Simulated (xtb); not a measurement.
xtb input (GFN2-xTB):

```bash
xtb mol.xyz --gfn 2 --sp --chrg 1 --uhf 1
```
mol.xyz:
```
1

Sn     0.00000000     0.00000000     0.00000000
```

Output:

```
-----------------------------------------------------------
     |                   =====================                   |
     |                           x T B                           |
     |                   =====================                   |
     |                         S. Grimme                         |
     |          Mulliken Center for Theoretical Chemistry        |
     |                    University of Bonn                     |
      -----------------------------------------------------------

   xtb is free software: you can redistribute it and/or modify it under
   the terms of the GNU Lesser General Public License as published by
   the Free Software Foundation, either version 3 of the License, or
   (at your option) any later version.

   xtb is distributed in the hope that it will be useful,
   but WITHOUT ANY WARRANTY; without even the implied warranty of
   MERCHANTABILITY or FITNESS FOR A PARTICULAR PURPOSE.  See the
   GNU Lesser General Public License for more details.

   Cite this work as:
   * C. Bannwarth, E. Caldeweyher, S. Ehlert, A. Hansen, P. Pracht,
     J. Seibert, S. Spicher, S. Grimme, WIREs Comput. Mol. Sci., 2020, 11,
     e01493. DOI: 10.1002/wcms.1493

   for GFN2-xTB:
   * C. Bannwarth, S. Ehlert and S. Grimme., J. Chem. Theory Comput., 2019,
     15, 1652-1671. DOI: 10.1021/acs.jctc.8b01176
   for GFN1-xTB:
   * S. Grimme, C. Bannwarth, P. Shushkov, J. Chem. Theory Comput., 2017,
     13, 1989-2009. DOI: 10.1021/acs.jctc.7b00118
   for GFN0-xTB:
   * P. Pracht, E. Caldeweyher, S. Ehlert, S. Grimme, ChemRxiv, 2019, preprint.
     DOI: 10.26434/chemrxiv.8326202.v1
   for GFN-FF:
   * S. Spicher and S. Grimme, Angew. Chem. Int. Ed., 2020, 59, 15665-15673.
     DOI: 10.1002/anie.202004239

   for ALPB and GBSA implicit solvation:
   * S. Ehlert, M. Stahn, S. Spicher, S. Grimme, J. Chem. Theory Comput.,
     2021, 17, 4250-4261. DOI: 10.1021/acs.jctc.1c00471

   for ddCOSMO and CPCM-X implicit solvation:
   * M. Stahn, S. Ehlert, S. Grimme, J. Phys. Chem. A,
     2023, XX, XXXX-XXXX. DOI: 10.1021/acs.jpca.3c04382

   for DFT-D4:
   * E. Caldeweyher, C. Bannwarth and S. Grimme, J. Chem. Phys., 2017,
     147, 034112. DOI: 10.1063/1.4993215
   * E. Caldeweyher, S. Ehlert, A. Hansen, H. Neugebauer, S. Spicher,
     C. Bannwarth and S. Grimme, J. Chem. Phys., 2019, 150, 154122.
     DOI: 10.1063/1.5090222
   * E. Caldeweyher, J.-M. Mewes, S. Ehlert and S. Grimme, Phys. Chem. Chem. Phys.
     2020, 22, 8499-8512. DOI: 10.1039/D0CP00502A

   for sTDA-xTB:
   * S. Grimme and C. Bannwarth, J. Chem. Phys., 2016, 145, 054103.
     DOI: 10.1063/1.4959605

   in the mass-spec context:
   * V. Asgeirsson, C. Bauer and S. Grimme, Chem. Sci., 2017, 8, 4879.
[...]
  60     -1.5564693 -0.797593E-10  0.793E-03    0.00       0.0  T
  61     -1.5564693 -0.448679E-10  0.595E-03    0.00       0.0  T
  62     -1.5564693 -0.252405E-10  0.446E-03    0.00       0.0  T
  63     -1.5564693 -0.141873E-10  0.335E-03    0.00       0.0  T
  64     -1.5564693 -0.799694E-11  0.251E-03    0.00       0.0  T
  65     -1.5564693 -0.448397E-11  0.188E-03    0.00       0.0  T
  66     -1.5564693 -0.253642E-11  0.141E-03    0.00       0.0  T
  67     -1.5564693 -0.141354E-11  0.106E-03    0.00       0.0  T
  68     -1.5564693 -0.798472E-12  0.794E-04    0.00       0.0  T
  69     -1.5564693 -0.470068E-12  0.595E-04    0.00       0.0  T

   *** convergence criteria satisfied after 69 iterations ***

         #    Occupation            Energy/Eh            Energy/eV
      -------------------------------------------------------------
         1        2.0000           -1.2027495             -32.7285
         2        0.5000           -0.5287969             -14.3893 (HOMO)
         3        0.5000           -0.5287969             -14.3893 (LUMO)
         4                         -0.5061851             -13.7740
         5                         -0.5061847             -13.7740
         6                         -0.4986319             -13.5685
         7                         -0.4783663             -13.0170
       ...                                ...                  ...
         9                         -0.4676849             -12.7264
      -------------------------------------------------------------
                  HL-Gap            0.0000000 Eh            0.0000 eV
             Fermi-level           -0.6972851 Eh          -18.9741 eV

 SCC (total)                   0 d,  0 h,  0 min,  0.003 sec
 SCC setup                      ...        0 min,  0.000 sec (  2.593%)
 Dispersion                     ...        0 min,  0.000 sec (  1.400%)
 classical contributions        ...        0 min,  0.000 sec (  0.186%)
 integral evaluation            ...        0 min,  0.000 sec (  5.426%)
 iterations                     ...        0 min,  0.002 sec ( 85.104%)
 molecular gradient             ...        0 min,  0.000 sec (  2.269%)
 printout                       ...        0 min,  0.000 sec (  2.712%)

         :::::::::::::::::::::::::::::::::::::::::::::::::::::
         ::                     SUMMARY                     ::
         :::::::::::::::::::::::::::::::::::::::::::::::::::::
         :: total energy              -1.556469281437 Eh    ::
         :: gradient norm              0.000000000000 Eh/a0 ::
         :: HOMO-LUMO gap              0.000000000062 eV    ::
         ::.................................................::
         :: SCC energy                -1.556469281437 Eh    ::
         :: -> isotropic ES           -0.003465235248 Eh    ::
         :: -> anisotropic ES          0.000000000000 Eh    ::
         :: -> anisotropic XC         -0.007568435468 Eh    ::
         :: -> dispersion              0.000000000000 Eh    ::
         :: repulsion energy           0.000000000000 Eh    ::
         :: add. restraining           0.000000000000 Eh    ::
         :: total charge               0.999999999908 e     ::
         :::::::::::::::::::::::::::::::::::::::::::::::::::::

           -------------------------------------------------
          |                Property Printout                |
           -------------------------------------------------

    * Orbital Energies and Occupations

         #    Occupation            Energy/Eh            Energy/eV
      -------------------------------------------------------------
         1        2.0000           -1.2027495             -32.7285
         2        0.5000           -0.5287969             -14.3893 (HOMO)
         3        0.5000           -0.5287969             -14.3893 (LUMO)
         4                         -0.5061851             -13.7740
         5                         -0.5061847             -13.7740
         6                         -0.4986319             -13.5685
         7                         -0.4783663             -13.0170
         8                         -0.4783661             -13.0170
         9                         -0.4676849             -12.7264
      -------------------------------------------------------------
                  HL-Gap            0.0000000 Eh            0.0000 eV
             Fermi-level           -0.6972851 Eh          -18.9741 eV

     #   Z          covCN         q      C6AA      α(0)
     1  50 Sn       0.000     1.000   537.716    52.658

 Mol. C6AA /au·bohr⁶  :        537.716244
 Mol. C8AA /au·bohr⁸  :      67489.357377
 Mol. α(0) /au        :         52.657842

Wiberg/Mayer (AO) data.
largest (>0.10) Wiberg bond orders for each atom

 ---------------------------------------------------------------------------
     #   Z sym  total        # sym  WBO       # sym  WBO       # sym  WBO
 ---------------------------------------------------------------------------
     1  50 Sn   0.000
 ---------------------------------------------------------------------------

molecular dipole:
                 x           y           z       tot (Debye)
 q only:        0.000       0.000       0.000
   full:        0.000      -0.000       0.000       0.000
molecular quadrupole (traceless):
Note: The following floating-point exceptions are signalling: IEEE_UNDERFLOW_FLAG IEEE_DENORMAL
normal termination of xtb
                xx          xy          yy          xz          yz          zz
 q only:        0.000       0.000       0.000       0.000       0.000       0.000
  q+dip:        0.000       0.000       0.000       0.000       0.000       0.000
   full:       -3.739       0.675      -1.287      -1.245      -4.843       5.026

           -------------------------------------------------
          | TOTAL ENERGY               -1.556469281437 Eh   |
          | GRADIENT NORM               0.000000000000 Eh/α |
          | HOMO-LUMO GAP               0.000000000062 eV   |
           -------------------------------------------------

------------------------------------------------------------------------
------------------------------------------------------------------------
 total:
 SCF:
```
